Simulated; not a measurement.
Species: CH3NOSi, SMILES `[C-]#[N+][SiH2]O` (charge 0, multiplicity 1).

Q: Give a relaxed geometry from CAM-B3LYP-D3(BJ)/def2-TZVPD run with an electronic-structure code.

A: This is not unique; one that fits is the end point of this relaxation (other conformers can exist; outside a Z-matrix the atoms follow the SMILES, hydrogens last).
Z-matrix (Å, degrees):
```
Si
O 1 1.6261
H 2 0.9592 1 121.30
N 1 1.7420 2 110.17 3 -64.94
C 4 1.1661 2 146.47 3 -51.03
H 1 1.4643 2 107.09 3 178.05
H 1 1.4707 6 113.37 2 125.00
```
